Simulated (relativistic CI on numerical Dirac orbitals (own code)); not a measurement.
# Slater and spin-orbit integrals, Cn³⁸⁺

Calculated at this level of theory: Dirac-Coulomb-Breit CI, KLI orbitals optimised for each configuration, model QED, unscaled Slater integrals (own radial code, finite nucleus).

Slater integrals F^k, G^k are unscaled and averaged over j, outside the closed core [Kr] 4d10 4f14; ζ comes from projecting the Hamiltonian with its Breit term on Σ l·s of the shell.

- 5s2 5p6 5d6: F^2(5d,5d) = 196140, F^4(5d,5d) = 136000, ζ(5d) = 125470 cm⁻¹; <r>(5d) = 0.5266, <r^2>(5d) = 0.3122 (bohr units).
- 5s2 5p6 5d5 5f: F^2(5d,5d) = 196150, F^4(5d,5d) = 136000, ζ(5d) = 125690, F^2(5d,5f) = 188740, F^4(5d,5f) = 129540, G^1(5d,5f) = 231870, G^3(5d,5f) = 150240, G^5(5d,5f) = 110480, ζ(5f) = 23372 cm⁻¹; <r>(5d) = 0.5265, <r^2>(5d) = 0.3121, <r>(5f) = 0.5516, <r^2>(5f) = 0.3452 (bohr units).
- 5s2 5p5 5d7: ζ(5p) = 1.3167e+06, F^2(5d,5d) = 196210, F^4(5d,5d) = 136040, F^2(5p,5d) = 201580, G^1(5p,5d) = 245660, G^3(5p,5d) = 157520, ζ(5d) = 125950 cm⁻¹; <r>(5p) = 0.4834, <r^2>(5p) = 0.2627, <r>(5d) = 0.5264, <r^2>(5d) = 0.3119 (bohr units).

(1) Give the Racah parameters of the d shell in 5s2 5p6 5d6.

Averages of the first 10 configurations, taken without configuration mixing, which lowers the lowest level and can move excited configurations by several eV; other configurations of the list can lie among them:

```json
{"Configuration": "5s2 5p6 5d6", "Parity": "even", "States": "210", "Average energy above the lowest level (eV)": "66.1"}
{"Configuration": "5s2 5p6 5d5 5f", "Parity": "odd", "States": "3528", "Average energy above the lowest level (eV)": "297.7"}
{"Configuration": "5s2 5p5 5d7", "Parity": "odd", "States": "720", "Average energy above the lowest level (eV)": "347.8"}
{"Configuration": "5s2 5p4 5d8", "Parity": "even", "States": "675", "Average energy above the lowest level (eV)": "632.4"}
{"Configuration": "5s2 5p6 5d5 5g", "Parity": "even", "States": "4536", "Average energy above the lowest level (eV)": "515.1"}
{"Configuration": "5s2 5p6 5d5 6s", "Parity": "even", "States": "504", "Average energy above the lowest level (eV)": "347.5"}
{"Configuration": "5s 5p6 5d7", "Parity": "even", "States": "240", "Average energy above the lowest level (eV)": "630.0"}
{"Configuration": "5s2 5p6 5d4 5f 6s", "Parity": "odd", "States": "5880", "Average energy above the lowest level (eV)": "580.4"}
{"Configuration": "5s2 5p6 5d5 6p", "Parity": "odd", "States": "1512", "Average energy above the lowest level (eV)": "471.8"}
{"Configuration": "5s2 5p6 5d4 6s2", "Parity": "even", "States": "210", "Average energy above the lowest level (eV)": "633.2"}
```

Results:

(1) B = F²/49 − 5F⁴/441 = 2461 cm⁻¹ and C = 35F⁴/441 = 10793 cm⁻¹.

The run behind this needed 3.4 s on one thread (processor not recorded).
